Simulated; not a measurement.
HBe, charge +1, singlet, geometry from GFN2-xTB (such geometries of metal compounds can be far from the true shape) (a state made from the parent by changing its charge); R2SCAN/6-31G.

The input:
Input:
```yaml
crystal:
  periodic: [false, false, false]
  atoms:
    - {symbol: Be, position_ang: [-0.00000000, -0.00000000, -0.27954677]}
    - {symbol: H, position_ang: [0.00000000, 0.00000000, 1.11818707]}
basis:
  gaussian:
    orbitals: 6-31G
hamiltonian:
  xc: r2scan
total_charge: 1
```

It wrote (shortened):

```
Functional definition: r2SCAN
157 factors; integrals over basis functions are off by at most 2.4e-4 eV
mean field evaluation 1: about -405.1564 eV, gradient 1.4e1 eV
mean field evaluation 2: about -405.8149 eV, gradient 8.2e0 eV
mean field evaluation 4: about -406.1829 eV, gradient 2.0e-1 eV
mean field evaluation 8: about -406.1778 eV, gradient 8.9e-4 eV
mean field -406.17777939 eV, -14.9267580755 hartree, gradient 4.6e-6 eV, S^2 0.000000; 0 other end points of the search recorded, 0 dependent functions left out
reference -406.17778756 eV, -14.9267583756 hartree; 2, 2 occupied and 9, 9 virtual orbitals, 157 factors
Total energy: -406.17778756 eV, -14.9267583756 hartree
```
